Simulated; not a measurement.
All-electron atom: Ce in [Xe] 4f1 5d1 6s2.

Method: scalar-relativistic Kohn-Sham, LDA (Slater exchange, Perdew-Wang correlation), spin-polarised, spherical densities, finite nucleus; open shells are filled with parallel spins first (spin-orbit coupling, left out, can overturn this in heavy ions); Fermi nuclear charge, rms radius 4.8771 fm; computed with a radial shooting solver on a logarithmic mesh with Libxc functionals.

Energy parts (eV):
| part | energy |
|---|---|
| total | -240915.51 |
| kinetic | 255260.24 |
| electron-nucleus | -583724.73 |
| Hartree | 93062.11 |
| exchange-correlation | -5513.14 |

Orbitals (lengths in bohr, moments of r in powers of bohr; <r^-3> diverges for s and p1/2):
| orbital | occ. | eigenvalue (eV) | <r^-3> |
|---|---|---|---|
| 1s down | 1 | -40225.06 | - |
| 1s up | 1 | -40225.06 | - |
| 2s up | 1 | -6441.836 | - |
| 2s down | 1 | -6441.804 | - |
| 2p up | 3 | -5772.714 | 7964 |
| 2p down | 3 | -5772.689 | 7964 |
| 3s up | 1 | -1386.762 | - |
| 3s down | 1 | -1386.483 | - |
| 3p up | 3 | -1173.873 | 1593 |
| 3p down | 3 | -1173.595 | 1593 |
| 3d up | 5 | -870.4626 | 218.5 |
| 3d down | 5 | -870.2334 | 218.6 |
| 4s up | 1 | -280.5049 | - |
| 4s down | 1 | -279.7455 | - |
| 4p up | 3 | -210.9411 | 345.5 |
| 4p down | 3 | -210.1777 | 345.5 |
| 4d up | 5 | -110.7552 | 38.86 |
| 4d down | 5 | -109.9858 | 38.87 |
| 5s up | 1 | -41.0267 | - |
| 5s down | 1 | -40.2998 | - |
| 5p up | 3 | -23.5994 | 50.95 |
| 5p down | 3 | -22.8913 | 50.83 |
| 4f up | 1 | -5.9321 | 4.262 |
| 4f down | 0 | -5.1658 | 4.255 |
| 6s up | 1 | -4.0249 | - |
| 6s down | 1 | -3.6944 | - |
| 5d up | 1 | -3.4199 | 2.465 |
| 5d down | 0 | -2.8618 | 2.337 |
| 6p up | 0 | -1.4799 | 3.722 |
| 6p down | 0 | -1.3210 | 3.274 |
| 7s up | 0 | -0.0967 | - |
| 7s down | 0 | -0.0748 | - |

The highest occupied level is 5d up at -3.420 eV. The configuration is held as typed, so some empty levels lie below it. The density falls to 0.001 e/bohr^3 at r = 5.41 bohr. For comparison, the ionisation energy in NIST's Atomic Spectra Database is 5.539 eV (measured). In exact Kohn-Sham theory the highest level is minus the ionisation energy, but local and semilocal functionals leave it too shallow, through self-interaction and a potential that decays too fast; potentials with the right tail come closer. Spin moment in Bohr magnetons: 2.

The calculation behind this took 0.3 s of wall time on one thread (processor not recorded).
